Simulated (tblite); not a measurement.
C7H10N (doublet state).
Z-matrix (Å and degrees, GFN2-xTB geometry), rows numbered from 1:
```
C 
C   1  1.5426
C   2  1.4924  1  110.40
C   3  1.3743  2  121.77  1    98.74
C   4  1.3752  3  122.57  2     1.09
C   5  1.4894  4  120.95  3    -1.13
C   2  1.5055  1  109.81  3   122.12
N   7  1.2555  2  118.24  1   103.67
H   1  1.0875  2  110.02  3  -177.61
H   1  1.0872  2  109.72  3    62.62
H   1  1.0875  2  110.51  3   -56.86
H   2  1.0951  1  107.76  3  -120.67
H   3  1.0779  2  117.48  1   -80.32
H   4  1.0815  3  118.80  2  -179.72
H   5  1.0783  4  121.09  3   178.04
H   6  1.0953  5  110.86  4   146.69
H   6  1.0991  5  109.82  4   -95.46
H   8  1.0186  7  115.94  2   180.00
```

Computed with GFN2-xTB (tblite): harmonic, unscaled wavenumbers at the GFN2-xTB geometry, gas phase. Errors from tens to a few hundred cm⁻¹ against measured bands are possible. One conformer, not necessarily the lowest. Open shells enter through the occupations alone, without spin polarisation, and single modes of such species can be off by tens of per cent.

Harmonic wavenumbers (cm⁻¹): 76.7, 106.9, 211.1, 240.3, 280.7, 420.9, 434.2, 447.0, 533.7, 588.7, 618.0, 708.4, 759.6, 829.7, 860.5, 894.3, 928.6, 949.9, 987.1, 1025.3, 1051.2, 1067.7, 1099.8, 1104.8, 1160.0, 1173.8, 1268.5, 1277.2, 1285.5, 1315.3, 1336.4, 1390.0, 1432.6, 1467.7, 1475.8, 1491.2, 1499.0, 1749.0, 2868.0, 2939.7, 2943.4, 3033.6, 3035.0, 3039.5, 3064.2, 3092.6, 3100.7, 3320.2.

A = 2700, B = 2283, C = 1588 MHz; mass 108.081 u (most abundant isotopes); point group C1, symmetry number 1; spin multiplicity 2.

Q: What is the zero-point energy?

A: ½Σν̃ = 32992 cm⁻¹ = 94.33 kcal/mol.

Q: What is S at 273.15 K and 1 bar for an ideal gas of classical rigid rotors and harmonic oscillators?

A: Translation 39.54, rotation 27.63, vibration 16.69, spin (R ln 2) 1.38: S = 85.2 cal/(mol K).

Q: And Cp and H(273.15 K) − H(0)?

A: Cp = 29.82 cal/(mol K), of which vibrations give 21.87 (their classical limit is 48 R = 95.4); H(273.15 K) − H(0) = 4.81 kcal/mol without the zero-point energy, 2.64 from vibrations.

Q: What must be added to the electronic energy to get the Gibbs energy at 273.15 K and 1 bar?

A: ZPE + [H(273.15 K) − H(0)] − T·S = 94.33 + 4.81 − 23.28 = 75.86 kcal/mol.

Q: Blend soft modes into free rotors: weight 1/[1 + (100 cm⁻¹/ν̃)⁴] for the oscillator and the rest for a rotor with moment μB/(μ + B), μ = h/(8π²ν), B = 10⁻⁴⁴ kg m². What vibrational entropy results?

A: 15.95 cal/(mol K) in place of 16.69, which changes −T·S at 273.15 K by +0.20 kcal/mol.

Q: How do the functions run with temperature in this model?

A: 
```
 T (K)  S (cal/(mol K))  Cp (cal/(mol K))  H − H(0) (kcal/mol)  G − H(0) (kcal/mol)  ln q(vib)
    50             56.3              10.6                 0.44                -2.37       0.17
   100             64.7              14.3                 1.06                -5.41       0.75
298.15             88.0              32.4                 5.59               -20.63       3.98
373.15             96.0              39.9                 8.31               -27.53       5.39
   500            109.3              51.1                14.10               -40.57       7.92
   750            133.2              66.6                28.97               -70.96      13.08
  1000            153.8              76.5                46.93              -106.90      18.11
```

q(vib) and H(0) count from the zero-point level.

Hindered rotation and anharmonicity are outside this model. Other conformers, if any are populated, would add a mixing term that is left out. The structure is chiral; the term R ln 2 for an equal mix with its mirror image is left out.

Time: 0.61 s wall. Hardware: Arm Neoverse V1, one thread, shared host with 32 logical CPUs at a one-minute load of 54. This covers the Hessian and the dipole derivatives.
